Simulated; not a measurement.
Two members of one family (AlEt3 adduct), computed with an electronic-structure code in the gas phase. Binding counts from free atoms in the multiplicity of their measured ground term, without zero-point energy. The structures are stationary points that may keep the symmetry of their start.

First: Al(SeMe2)Et3 (singlet, charge 0, PBE-D4/def2-SVP geometry).

```xyz
31

Al    0.113   -0.103   -0.583
Se   -0.445   -0.025    1.999
C    -2.339    0.460    1.862
C     0.271    1.758    2.384
H    -2.466    1.266    1.117
H    -2.720    0.764    2.854
H    -2.869   -0.449    1.517
H    -0.026    2.462    1.585
H    -0.089    2.099    3.373
H     1.372    1.654    2.398
C    -0.771    1.557   -1.285
C    -0.390    1.830   -2.753
H    -0.499    2.447   -0.669
H    -1.879    1.470   -1.205
H    -0.868    2.744   -3.171
H     0.707    1.960   -2.876
H    -0.684    0.989   -3.419
C    -0.793   -1.836   -1.022
C    -0.563   -3.033   -0.083
H    -0.463   -2.111   -2.053
H    -1.886   -1.644   -1.129
H    -1.073   -3.962   -0.421
H     0.516   -3.281    0.019
H    -0.928   -2.833    0.949
C     2.108   -0.015   -0.426
C     2.805   -1.055    0.465
H     2.388    1.016   -0.105
H     2.511   -0.089   -1.464
H     3.910   -0.939    0.500
H     2.451   -1.009    1.521
H     2.602   -2.091    0.122
```

```csv
level,HOMO (eV),LUMO (eV),gap (eV),binding per atom (eV)
PBE-D4/def2-SVP,-5.08,-1.16,3.92,3.95
PBE-D4/def2-TZVP,-5.17,-1.33,3.84,3.92
r2SCAN-D4/def2-TZVP,-5.40,-1.12,4.28,3.87
PBE0-D4/def2-SVP,-6.34,-0.25,6.09,3.91
PBE0-D4/def2-TZVP,-6.38,-0.43,5.96,3.88
```

Second: Al(NHMe2)Et3 (singlet, charge 0, PBE-D4/def2-SVP geometry).

```xyz
32

Al    0.151    0.152    0.175
N    -1.566   -0.508   -0.846
C    -2.515    0.594   -1.097
C    -2.205   -1.672   -0.200
H    -1.181   -0.815   -1.753
H    -1.995    1.413   -1.629
H    -2.875    0.987   -0.126
H    -3.392    0.261   -1.694
H    -3.078   -2.041   -0.781
H    -1.463   -2.485   -0.092
H    -2.546   -1.380    0.811
C     0.852    1.501   -1.138
C     2.325    1.872   -0.876
H     0.233    2.429   -1.118
H     0.757    1.114   -2.181
H     2.734    2.613   -1.600
H     2.465    2.309    0.136
H     2.986    0.980   -0.926
C     1.232   -1.537    0.236
C     1.478   -2.199   -1.129
H     0.801   -2.275    0.952
H     2.215   -1.265    0.689
H     2.150   -3.086   -1.088
H     0.534   -2.560   -1.603
H     1.935   -1.489   -1.853
C    -0.579    0.831    1.914
C     0.522    1.042    2.972
H    -1.345    0.131    2.326
H    -1.123    1.792    1.754
H     0.138    1.422    3.945
H     1.066    0.097    3.191
H     1.290    1.771    2.630
```

Task: What does the change do? Estimate second minus first.

Result: 
| level | Δ HOMO (eV) | Δ LUMO (eV) | Δ gap (eV) | Δ binding per atom (eV) |
| --- | --- | --- | --- | --- |
| PBE-D4/def2-SVP | 0.18 | 1.07 | 0.89 | 0.06 |
| PBE-D4/def2-TZVP | 0.15 | 0.81 | 0.66 | 0.06 |
| r2SCAN-D4/def2-TZVP | 0.15 | 1.12 | 0.97 | 0.05 |
| PBE0-D4/def2-SVP | 0.17 | 1.06 | 0.89 | 0.06 |
| PBE0-D4/def2-TZVP | 0.15 | 0.75 | 0.61 | 0.05 |

Wall-clock times with 31 to 32 atoms in the input: PBE-D4/def2-SVP single point (3 runs), 6 to 30 s each; PBE-D4/def2-TZVP single point (2 runs), 12 to 32 s each; PBE0-D4/def2-SVP single point (5 runs), 9.5 to 90 s each; r2SCAN-D4/def2-TZVP single point (3 runs), 20 s to 1.9 min each; PBE0-D4/def2-TZVP single point (4 runs), 36 s to 2.5 min each; PBE-D4/def2-SVP relaxation (2 runs), 78 s to 5 min each. They ran on 4 threads of AMD EPYC or Arm Neoverse V1. Launch command: `dft run in.yaml --threads 4 --pin off --events-out ev --progress --plain --max-ram 6963MiB`. This isn't a like-for-like benchmark. The hosts were shared with other jobs. The program was a development build.
